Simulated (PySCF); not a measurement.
Np(51+) (neptunium, charge +51) across methods

[Kr] 4d6, high-spin 5D determinant. Computed with PySCF 2.14 in an uncontracted even-tempered set (18 s from 6.9 bohr⁻², ratio 2.5; 14 p from 9 bohr⁻², ratio 2.5; 8 d from 9 bohr⁻², ratio 2.5; 4 f from 40 bohr⁻², ratio 2.7; 3 g from 60 bohr⁻², ratio 2.7), with the spin-free X2C one-electron Hamiltonian (Gaussian nucleus).

| method | E (hartree) | mean ε 4p β (eV) | mean ε 4d α (eV) | mean ε 4d β (eV) | Σ⟨r²⟩ (bohr²) | ⟨S²⟩ |
| --- | --- | --- | --- | --- | --- | --- |
| LDA | -26894.15 | -3311.5 | -2964.0 | -2949.9 | 1.935 | 6.000 |
| r2SCAN | -26910.82 | -3315.6 | -2968.0 | -2951.7 | 1.935 | 6.000 |
| UHF | -26906.10149 | -3352.9 | -3003.9 | -2984.8 | 1.935 | 6.000 |
| PBE | -26911.46 | -3311.9 | -2964.7 | -2950.8 | 1.933 | 6.000 |
| PBE0 | -26910.75 | -3322.8 | -2975.0 | -2959.9 | 1.934 | 6.000 |

Spin-orbit coupling is strong in this species (close to jj coupling), so the high-spin LS determinant is a model state, not a physical level.
